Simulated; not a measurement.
Reactions of `CC[SiH](O)F`.

Computed with an electronic-structure code on PBE0-D4/def2-TZVP structures; ΔE is electronic, products minus reactants. CCSD(T)/CBS adds triple-zeta CCSD(T) − MP2 to the extrapolated MP2 energy (def2 sets, frozen cores). This one scheme is used for every species. Functionals use def2-TZVPP. Open shells (•) are unrestricted, without spin–orbit coupling. For Br outer-core shells are correlated without core-valence functions, which leaves a few kJ/mol of doubt a bond. Scalar relativity is left out up to krypton. One conformer a species, not always the lowest.

```
                                                      reaction  CCSD(T)/CBS(def2) (kJ/mol)
              `CC[SiH](O)F` → `[CH2]` (triplet) + `C[SiH](O)F`                         423
                                  `CC[SiH](O)F` → `COC[SiH2]F`                         271
        `CC[SiH](O)F` + `C=C(O)Cl` → `C=C(Cl)OCC` + `O[SiH2]F`                          69
`CC[SiH](O)F` + `C[SiH](O)O` → `C[Si@H](O)O[Si@@H](O)F` + `CC`                           ?
                    `CC[SiH](O)F` + HBr → `CC[SiH](F)Br` + H₂O                           ?
                  `CC[SiH](O)F` → `[CH3]`• + `[CH2][SiH](O)F`•                         387
                     `CC[SiH](O)F` + H₂S → `O[SiH](F)S` + `CC`                         -66
                               `CC[SiH](O)F` → `CC` + `O[Si]F`                           ?
                     `CC[SiH](O)F` + H₂O → `CC[SiH](O)O` + H–F                          44
                               `CC[SiH](O)F` → `CC[Si]F` + H₂O                         309
```

Fill in the missing values. (Estimate.)

Computed: `CC[SiH](O)F` + `C[SiH](O)O` → `C[Si@H](O)O[Si@@H](O)F` + `CC`: -146.3 kJ/mol; `CC[SiH](O)F` + HBr → `CC[SiH](F)Br` + H₂O: +4.1 kJ/mol; `CC[SiH](O)F` → `CC` + `O[Si]F`: +136.9 kJ/mol.

Largest T1 diagnostic: 0.015, for `O[Si]F`.

Wall times of runs on species here (2 to 14 atoms): PBE0-D4/def2-TZVPP single point (21 runs), 0.15 to 10 s each on 2 to 4 threads, plus one NVIDIA H100 GPU for 2 of the runs; PBE0-D4/def2-TZVP vibrational analysis (17 runs), 0.8 s to 3.3 min each on 2 to 4 threads. They ran on various AMD EPYC, Arm Neoverse and Intel Xeon processors (where recorded). Some hosts and some GPUs were shared with other jobs. The program was a development build.
